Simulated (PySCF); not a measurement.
Finite-field polarisability of Sb²⁺ (antimony, charge +2)

[Kr] 4d10 5s2 5p1, 2P determinant. Computed with PySCF 2.14 in aug-cc-pVQZ-PP with ECP28MDF (7s7p5d3f2g, 92 functions), with a scalar-relativistic core potential. Frozen: 4s2 4p6 4d10. Energy changes in a uniform field (μhartree):

```json
{"axis": "x", "F (au)": "0.0034", "HF": "-97.881", "MP2": "-96.423", "CCSD": "-95.860", "CCSD(T)": "-95.849"}
{"axis": "x", "F (au)": "0.0068", "HF": "-391.559", "MP2": "-385.730", "CCSD": "-383.478", "CCSD(T)": "-383.435"}
{"axis": "y", "F (au)": "0.0034", "HF": "-97.767", "MP2": "-96.666", "CCSD": "-96.516", "CCSD(T)": "-96.535"}
{"axis": "y", "F (au)": "0.0068", "HF": "-391.196", "MP2": "-386.798", "CCSD": "-386.195", "CCSD(T)": "-386.271"}
```

By symmetry the remaining axis equals x.

**Question.** Derive α along x at CCSD(T) from the two fields.

**Answer.** With ΔE = −αF²/2 − γF⁴/24, α = −(16 ΔE(F) − ΔE(2F))/(6F²) = 16.58 bohr³.

**Question.** And the mean polarisability at each level?

**Answer.** The components xx, yy, zz at CCSD(T) are 16.58, 16.70, 16.58, the third axis being equal by symmetry to one of the two computed. Means: HF 16.93, MP2 16.70, CCSD 16.62, CCSD(T) 16.62 bohr³.
